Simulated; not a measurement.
The aim was a calculation of C$_{2}$H$_{3}$N, triplet, geometry from GFN2-xTB (a higher spin typed on purpose: for a closed-shell molecule this is an excited state) with CCSD/6-31G.

Input for the program:
Input:
```yaml
crystal:
  periodic: [false, false, false]
  atoms:
    - {symbol: C, position_ang: [-1.07799219, 0.02838501, 0.00627118]}
    - {symbol: C, position_ang: [0.34217185, -0.47008600, 0.13522217]}
    - {symbol: N, position_ang: [1.23983392, 0.32551057, -0.11379751]}
    - {symbol: H, position_ang: [-1.55551587, -0.60779227, -0.73783391]}
    - {symbol: H, position_ang: [-1.53194100, -0.09395255, 0.98882234]}
    - {symbol: H, position_ang: [-1.17645856, 1.07337678, -0.30336599]}
basis:
  gaussian:
  orbitals: 6-31G
magnetization: {spin_polarized: true, initial_magnetization: 2}
correlation: {method: ccsd}
```

The log (banner, timings and long lists left out):

```
Error: YAML parse error: error: line 11 column 11: `gaussian:` is empty; name the basis at `orbitals`, or remove the key
  --> <input>:11:11
   |
 9 |     - {symbol: H, position_ang: [-1.17645856, 1.07337678, -0.30336599]}
10 | basis:
11 |   gaussian:
   |           ^ `gaussian:` is empty; name the basis at `orbitals`, or remove the key
12 |   orbitals: 6-31G
13 | magnetization: {spin_polarized: true, initial_magnetization: 2}
   |
```

Problem. Find the mistake and give the fix.

Solution. The block under gaussian lost its indent. The program stops before any SCF cycle: `Error: YAML parse error: error: line 11 column 11: 'gaussian:' is empty; name the basis at 'orbitals', or remove the key`. Mend: indent orbitals under gaussian.
```diff
   gaussian:
-  orbitals: 6-31G
+    orbitals: 6-31G
 magnetization: {spin_polarized: true, initial_magnetization: 2}
```
The mended run converges to -131.99639 Eh.
